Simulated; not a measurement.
Consider the isomerisation: `CO[SiH](N)S` → `NC(S)O[SiH3]`.

Computed with an electronic-structure code on PBE0-D4/def2-TZVP structures; ΔE is electronic, products minus reactants. CCSD(T)/CBS is the MP2 limit (def2-TZVPP, def2-QZVPP) plus CCSD(T) − MP2 in def2-TZVPP, frozen cores. Functionals use def2-TZVPP. B3LYP here is the variant with VWN-RPA as its local correlation; programs differ in this. Each species was taken in one conformer, which may not be the lowest.

`CO[SiH](N)S`:

```xyz
12

C    -0.982    1.170   -1.414
O    -0.760   -0.061   -0.764
Si    0.466   -0.319    0.292
N     0.580   -1.930    0.808
S     0.039    0.934    1.971
H    -0.069    1.547   -1.888
H    -1.349    1.929   -0.716
H    -1.736    1.015   -2.189
H     1.752    0.043   -0.356
H     0.988   -2.633    0.213
H    -0.108   -2.316    1.435
H     1.180    0.621    2.607
```

`NC(S)O[SiH3]`:

Z-matrix (Å, degrees):
```
C
S 1 1.836
O 1 1.391 2 109.2
N 1 1.429 2 110.8 3 122.5
H 1 1.094 2 108.0 3 -119.2
H 2 1.343 1 96.3 3 47.4
Si 3 1.663 1 120.3 2 152.6
H 4 1.013 1 112.3 2 -41.8
H 4 1.010 1 112.7 2 82.8
H 7 1.483 3 103.2 1 168.6
H 7 1.486 3 111.8 1 50.8
H 7 1.483 3 113.2 1 -73.8
```

```
        level  ΔE (eV)  difference from CCSD(T)/CBS
       PBE-D4     2.15                        -0.15
    r2SCAN-D4     2.28                        -0.02
     B3LYP-D4     2.25                        -0.05
      ωB97X-V     2.22                        -0.08
       B2PLYP     2.28                        -0.02
          PBE     2.16                        -0.14
       r2SCAN     2.28                        -0.02
HF/def2-TZVPP     2.35                         0.05
HF/def2-QZVPP     2.36                         0.06
 HF/CBS(def2)     2.36                         0.06
  CCSD(T)/CBS     2.30                            0
```

Largest T1 diagnostic among the species: 0.012.

From PBE to PBE0 (25 % exact exchange), in def2-TZVPP and without D4, ΔE moves by +0.08 eV.

CCSD(T)/CBS has its own doubt, a few kJ/mol and more with outer-core shells, so smaller differences from it don't rank the levels.

Wall-clock times of runs on species here (12 atoms): PBE-D4/def2-TZVPP single point (2 runs), 1.2 to 5.5 s each; r2SCAN-D4/def2-TZVPP single point (2 runs), 1.7 to 10 s each; B3LYP-D4/def2-TZVPP single point (2 runs), 2 to 10 s each; MP2/def2-QZVPP single point (2 runs), 8.5 to 51 s each; PBE0-D4/def2-TZVP relaxation (2 runs), 22 to 84 s each; CCSD(T)/def2-TZVPP single point (2 runs), 59 s to 6.1 min each. They ran on 4 threads of AMD EPYC 9R45 or Arm Neoverse N1. The hosts were shared, and the program was a development build.
